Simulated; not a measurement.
`C[Se][Al]([Cl])[Cl]` + `[NH2][Hf]([Cl])([Cl])[Cl]` → `[NH2][Al]([Cl])[Cl]` + `C[Se][Hf]([Cl])([Cl])[Cl]`  (redistribution)

Program: an electronic-structure code. Geometries: PBE0-D4/def2-TZVP. ΔE: electronic, gas phase. CCSD(T)/CBS adds triple-zeta CCSD(T) − MP2 to the extrapolated MP2 energy (def2 sets, frozen cores). DFT in def2-TZVPP. HSE06 is defined as in plane-wave codes. def2 core potentials past Kr. For Hf, Se outer-core shells are correlated without core-valence functions, which leaves a few kJ/mol of doubt a bond. Scalar relativity is left out up to krypton. Each species was taken in one conformer, which may not be the lowest.

Question: Is it downhill or uphill in electronic energy at CCSD(T)/CBS, and by how much? (Estimate.)

Answer: The calculation gave: Downhill: ΔE = -5.6 kJ/mol.

Question: What do these levels give: r2SCAN-D4, PBE-QIDH, HSE06, CCSD/def2-SVP, HF/def2-TZVPP, CCSD(T)/def2-TZVPP? (An estimate is asked.)

Answer: the program gave: r2SCAN-D4 -3.7, PBE-QIDH -5.4, HSE06 2.7, CCSD/def2-SVP 7.6, HF/def2-TZVPP 7.2, CCSD(T)/def2-TZVPP -8.1 kJ/mol.

Largest T1 diagnostic among the species: 0.014.

The D4 term adds −3.1 kJ/mol with B3LYP and −1.8 kJ/mol with PBE0; it sums over pairs of atoms, weighted by their polarisabilities, and B3LYP, whose exchange is more repulsive, gets the larger term. In def2-TZVPP, CCSD(T) changes the Hartree–Fock value by −15.3 kJ/mol (the triples alone add −3.5 kJ/mol) and MP2 changes it by −22.0 kJ/mol. At CCSD(T), def2-SVP lies +10.4 kJ/mol from the extrapolated value and def2-TZVPP −2.5 kJ/mol.

B3LYP here is the variant with VWN-RPA as its local correlation; programs differ in this.

Wall-clock times of runs on species here (6 to 9 atoms): PBE0-D4/def2-TZVPP single point (4 runs), 3.2 to 67 s each on 2 to 4 threads; CCSD(T)/def2-TZVPP single point (4 runs), 22 s to 3.5 min each on 2 to 4 threads, plus one NVIDIA H100 GPU for one of the runs. The processor was Arm Neoverse V1 (where recorded). Some hosts and some GPUs were shared, and the program was a development build.
